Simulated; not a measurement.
The numbers below are computed, except where a source is named.
Species: Po XXII. Configuration: [Kr] 4d10 4f14 5s2 5p1.

Level of theory: Dirac Kohn-Sham, PBEsol, spin-unpolarised, spherical densities, point nucleus; open shells are shared between the two j in proportion to 2j + 1 (a radial shooting solver on a logarithmic mesh with Libxc functionals).

Energy parts (eV):
| part | energy |
|---|---|
| total | -600634.56 |
| kinetic | 706584.70 |
| electron-nucleus | -1494112.91 |
| Hartree | 197298.34 |
| exchange-correlation | -10404.70 |

Orbitals (lengths in bohr, moments of r in powers of bohr; <r^-3> diverges for s and p1/2):
| orbital | occ. | eigenvalue (eV) | <1/r> | <r^-3> | <r^4> |
|---|---|---|---|---|---|
| 1s1/2 | 2 | -93600.88 | 105.4 | - | 3.133e-07 |
| 2s1/2 | 2 | -17294.55 | 26.16 | - | 0.00004440 |
| 2p1/2 | 2 | -16644.26 | 26.09 | - | 0.00002603 |
| 2p3/2 | 4 | -14187.11 | 20.52 | 25480 | 0.00004321 |
| 3s1/2 | 2 | -4570.502 | 9.587 | - | 0.001593 |
| 3p1/2 | 2 | -4276.825 | 9.493 | - | 0.001373 |
| 3p3/2 | 4 | -3723.748 | 8.033 | 6089 | 0.001991 |
| 3d3/2 | 4 | -3245.379 | 7.937 | 1073 | 0.001292 |
| 3d5/2 | 6 | -3128.385 | 7.618 | 866.5 | 0.001442 |
| 4s1/2 | 2 | -1432.829 | 4.100 | - | 0.03362 |
| 4p1/2 | 2 | -1304.269 | 3.991 | - | 0.03497 |
| 4p3/2 | 4 | -1165.243 | 3.490 | 1542 | 0.04911 |
| 4d3/2 | 4 | -956.4456 | 3.308 | 250.4 | 0.05375 |
| 4d5/2 | 6 | -930.1734 | 3.199 | 197.7 | 0.05913 |
| 4f5/2 | 6 | -657.5712 | 2.913 | 46.10 | 0.06902 |
| 4f7/2 | 8 | -651.1899 | 2.873 | 43.69 | 0.07209 |
| 5s1/2 | 2 | -615.0601 | 1.910 | - | 0.5128 |
| 5p1/2 | 0.333333 | -564.3724 | 1.829 | - | 0.5916 |
| 5p3/2 | 0.666667 | -526.4141 | 1.669 | 433.1 | 0.7683 |

The highest occupied level is 5p3/2 at -526.41 eV. The density falls to 0.001 e/bohr^3 at r = 1.64 bohr. For comparison, the ionisation energy in NIST's Atomic Spectra Database is 590 eV (theoretical). In exact Kohn-Sham theory the highest level is minus the ionisation energy; the functional's error, spin-orbit coupling or QED terms that a run lacks, the filling of open shells and the uncertainty of a tabulated value can all part the two. Summed over all electrons, <r^2> = 8.597 bohr^2, which gives a Langevin (diamagnetic) susceptibility term of -6.81 x 10^-6 cm^3/mol.

Beside tabulated values, note that spin-unpolarised runs miss the spin-polarisation part of the exchange energy of open shells.

Timing: the calculation behind this needed 0.14 s of wall time on one thread (processor not recorded).
